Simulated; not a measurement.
Values are calculated unless marked as measured or tabulated.
Th2+, configuration [Rn] 5f1 6d1. Level of theory: scalar-relativistic Kohn-Sham, exchange-only r2SCAN, spin-polarised, spherical densities, finite nucleus; open shells are filled with parallel spins first (spin-orbit coupling, left out, can overturn this in heavy ions); meta-GGA in the generalised Kohn-Sham scheme; Fermi nuclear charge, rms radius 5.7848 fm (a radial shooting solver on a logarithmic mesh with Libxc functionals).

Normalised radial functions P(r) = r R(r), r in bohr:

```
   r/bohr * 6p up, o 6p down, + 5f down (the largest magnitude, 0.811, reaches the edge; | marks zero, & curves that meet)
  0.00193                             &
  0.00307                             &
 0.004883                             +&
 0.007765                             +*o
  0.01235                             +  &
  0.01964                             +   &
  0.03124                             +    &
  0.04968                             |+ &
  0.07902                         &   | +
   0.1257                      &      |      +
   0.1999                             |   &       +
   0.3179                             |        & +
   0.5056                   &     +   |
   0.8041       +            &        |
    1.279  +                          |                    &
     2.05          +                  |                         &
    3.261                     +       |        &
    5.186                           + |&
    8.248                             &
```

6p up: eigenvalue -34.155 eV, 4 radial nodes at r = 0.0613, 0.174, 0.404, 0.930 bohr, <r> = 1.91 bohr, 90 % of the charge inside 2.74 bohr. 6p down: eigenvalue -32.921 eV, 4 radial nodes at r = 0.0613, 0.174, 0.404, 0.929 bohr, <r> = 1.89 bohr, 90 % of the charge inside 2.72 bohr. 5f down (empty): eigenvalue -10.986 eV, 1 radial node at r = 0.461 bohr, <r> = 1.63 bohr, 90 % of the charge inside 2.67 bohr.

Run time: the calculation behind this took 0.28 s on one thread (processor not recorded).
